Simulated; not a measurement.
Mo2+, 40 electrons, occupied as [Kr] 4d3.5 5d0.5 (fractional occupations, a model configuration).

Calculated with a radial shooting solver on a logarithmic mesh with Libxc functionals: scalar-relativistic Kohn-Sham, r2SCAN, spin-polarised, spherical densities, finite nucleus; open shells are filled with parallel spins first (spin-orbit coupling, left out, can overturn this in heavy ions); meta-GGA in the generalised Kohn-Sham scheme; Fermi nuclear charge, rms radius 4.4091 fm.

Energy parts (hartree):
part                       energy
total                 -4048.17438
kinetic                4174.15686
electron-nucleus      -9723.84061
Hartree                1624.90147
exchange-correlation   -123.39211

Orbitals (lengths in bohr, moments of r in powers of bohr):
orbital,occ.,eigenvalue (hartree),<r^2>,<1/r>,<r^4>
1s down,1,-730.8747,0.001670,43.54,7.224e-06
1s up,1,-730.8735,0.001670,43.54,7.224e-06
2s up,1,-104.3876,0.02783,9.820,0.001335
2s down,1,-104.3641,0.02782,9.821,0.001335
2p up,3,-93.31108,0.02193,9.532,0.0009594
2p down,3,-93.29431,0.02193,9.533,0.0009589
3s up,1,-18.64456,0.2096,3.377,0.06810
3s down,1,-18.63738,0.2097,3.375,0.06807
3p up,3,-14.98112,0.2150,3.206,0.07553
3p down,3,-14.97159,0.2150,3.205,0.07543
3d up,5,-9.04249,0.2074,2.968,0.08368
3d down,5,-9.02368,0.2072,2.967,0.08325
4s up,1,-3.28523,1.391,1.222,2.910
4s down,1,-3.17589,1.370,1.236,2.829
4p up,3,-2.30448,1.719,1.089,4.613
4p down,3,-2.18087,1.686,1.103,4.451
4d up,3.5,-0.92120,3.223,0.7961,18.63
4d down,0,-0.76827,3.194,0.8103,19.08
5s up,0,-0.72131,9.178,0.4566,125.1
5p up,0,-0.52057,13.57,0.3699,274.9
5d up,0.5,-0.29413,29.83,0.2463,1282

The highest occupied level is 5d up at -8.004 eV. The configuration is held as typed, so some empty levels lie below it. The electron density at the nucleus is 9.262e+04 e/bohr^3 (large components only).

Time and hardware: the run behind this took 0.19 s on one thread (processor not recorded).
